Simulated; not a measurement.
Species: Fr. Configuration: [Rn] 5f1 (not the ground configuration). All-electron calculation, Dirac Kohn-Sham, LDA (Slater exchange, Perdew-Wang correlation), spin-unpolarised, spherical densities, finite nucleus; open shells fill j = l - 1/2 first; Fermi nuclear charge, rms radius 5.6951 fm. Program: a radial shooting solver on a logarithmic mesh with Libxc functionals.

Unscreened Slater integrals over Kohn-Sham orbitals (cm^-1). Large and small components are both included. Empty in this configuration: 5f7/2.

integral,value
"F0(5f5/2,5f5/2)",11463
"F2(5f5/2,5f5/2)",6633.0
"F4(5f5/2,5f5/2)",4512.2
"F0(5f5/2,6p3/2)",14101
"F2(5f5/2,6p3/2)",565.95
"G2(5f5/2,6p3/2)",59.409
"G4(5f5/2,6p3/2)",38.039
"F0(5f5/2,6p1/2)",14105
"G2(5f5/2,6p1/2)",45.498
"F0(5f5/2,6s1/2)",14108
"G3(5f5/2,6s1/2)",26.864
"F0(5f5/2,5f7/2)",11462
"F2(5f5/2,5f7/2)",6633.4
"F4(5f5/2,5f7/2)",4512.7
"G2(5f5/2,5f7/2)",6633.4
"G4(5f5/2,5f7/2)",4512.7
"G6(5f5/2,5f7/2)",3371.3
"F0(6p3/2,6p3/2)",85178
"F2(6p3/2,6p3/2)",46157
"F0(6p3/2,6p1/2)",90338
"G2(6p3/2,6p1/2)",46832
"F0(6p3/2,6s1/2)",95307
"G1(6p3/2,6s1/2)",55721
"F0(6p3/2,5f7/2)",14092
"F2(6p3/2,5f7/2)",562.62
"G2(6p3/2,5f7/2)",56.961
"G4(6p3/2,5f7/2)",36.450
"F0(6p1/2,6p1/2)",96952
"F0(6p1/2,6s1/2)",103560
"G1(6p1/2,6s1/2)",69869
"F0(6p1/2,5f7/2)",14096
"G4(6p1/2,5f7/2)",27.741
"F0(6s1/2,6s1/2)",112120
"F0(6s1/2,5f7/2)",14099
"G3(6s1/2,5f7/2)",25.091
"F0(5f7/2,5f7/2)",11460
"F2(5f7/2,5f7/2)",6633.9
"F4(5f7/2,5f7/2)",4513.2
"F6(5f7/2,5f7/2)",3371.7

The run behind this took 0.18 s of wall time on one thread (processor not recorded).
